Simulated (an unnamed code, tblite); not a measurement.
Removing and adding an electron: ZnMe(vinyl) (C₃H₆Zn). The state is a singlet with charge 0. Geometry: PBE-D4/def2-SVP. The unnamed code, gas phase; energy differences of separate SCF runs; the oxidised species was run as a doublet alone; the reduced species was run as a doublet alone.

```csv
atom,x (Å),y (Å),z (Å)
Zn1,0.154,-0.181,0.490
C2,-0.602,-0.632,2.223
H3,-1.420,-1.376,2.126
H4,-1.020,0.264,2.728
H5,0.168,-1.066,2.894
C6,0.891,0.272,-1.244
C7,0.163,0.719,-2.290
H8,1.981,0.166,-1.420
H9,-0.931,0.865,-2.238
H10,0.617,0.968,-3.269
```

The xTB rows come from tblite.

```tsv
level	−HOMO (eV)	vertical IE (eV)	−LUMO (eV)	vertical EA (eV)	HOMO–LUMO gap (eV)	IE − EA (eV)	remarks
GFN1-xTB	10.23	13.19	6.58	3.39	3.65	9.80	–
GFN2-xTB	9.56	12.63	5.77	2.20	3.80	10.43	–
PBE-D4/def2-TZVP	6.13	9.06	1.49	–	4.64	–	–
PBE-D4/def2-TZVPD	6.15	–	1.53	-0.46	4.62	–	HOMO above zero (-1 doublet)
r2SCAN-D4/def2-TZVP	6.36	9.10	1.27	–	5.08	–	–
r2SCAN-D4/def2-TZVPD	6.37	–	1.30	-0.54	5.07	–	HOMO above zero (-1 doublet)
PBE0-D4/def2-TZVP	7.29	9.25	0.60	–	6.69	–	–
PBE0-D4/def2-TZVPD	7.30	–	0.64	-0.58	6.66	–	HOMO above zero (-1 doublet)
```

   A HOMO above zero means that the electron is unbound at that level or that self-interaction error raises the level; the energy of removing that electron tells which. Raw xTB energy differences between charge states are shifted by several eV; the methods need an empirical correction for them. A negative affinity means that the extra electron isn't bound; its size then hangs on the basis.

Cost on Arm Neoverse V1: r2SCAN-D4/def2-TZVPD single point in the unnamed code (2 runs), 4.6 to 42 s each on 4 threads. The times give a sense of scale. The hosts were shared, and the unnamed code was a development build.
